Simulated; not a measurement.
Start from `BC([SiH3])S[SiH3]` and change one atom or group to get `BC(B)[SiH3]`.

PBE0-D4/def2-TZVP geometries, multiplicity 1. Each molecule was computed in one conformer, which needn't be the lowest.

```csv
property,`BC([SiH3])S[SiH3]`
HOMO–LUMO gap (ωB97M-V/def2-TZVPP) / eV,9.28
size of the dipole moment (B3LYP/def2-TZVPP) / D,1.38
size of the dipole moment (ωB97M-V/def2-TZVPP) / D,1.39
LUMO energy (PBE/def2-TZVPP) / eV,-2.64
HOMO–LUMO gap (PBE0/def2-TZVPP) / eV,5.24
HOMO energy (PBE0/def2-TZVPP) / eV,-6.92
```

(1) What does the change do to each property? (Best estimate.)

Results:

(1) The program gave:
```csv
property,`BC(B)[SiH3]`,shift
HOMO–LUMO gap (ωB97M-V/def2-TZVPP) / eV,11.65,2.37
size of the dipole moment (B3LYP/def2-TZVPP) / D,0.96,-0.42
size of the dipole moment (ωB97M-V/def2-TZVPP) / D,0.94,-0.45
LUMO energy (PBE/def2-TZVPP) / eV,-2.22,0.42
HOMO–LUMO gap (PBE0/def2-TZVPP) / eV,7.57,2.33
HOMO energy (PBE0/def2-TZVPP) / eV,-8.81,-1.89
```

With PBE0 the HOMO falls by 1.89 eV and the LUMO rises by 0.43 eV, so the gap widens by about 2.32 eV. PBE moves the HOMO by -1.68 eV and ωB97M-V by -2.04 eV. Dipoles are sizes alone; their direction can turn.

B3LYP here is the variant with VWN-RPA as its local correlation; programs differ in this.

Positive LUMOs are unbound, so they and the gaps depend on the basis.

Wall times of runs on species here (12 to 14 atoms): PBE0-D4/def2-TZVPP single point (2 runs), 1.6 to 6.5 s each on 2 to 4 threads; B97M-V/def2-TZVPP single point, 4.9 s on 2 threads; PBE0-D4/def2-TZVP relaxation (2 runs), 34 to 84 s each on 2 to 4 threads; PBE0-D4/def2-TZVP vibrational analysis, 84 s on 2 threads. They ran on AMD EPYC 9R45 or Arm Neoverse V1. The hosts were shared, so the times are rough. The program was a development build.
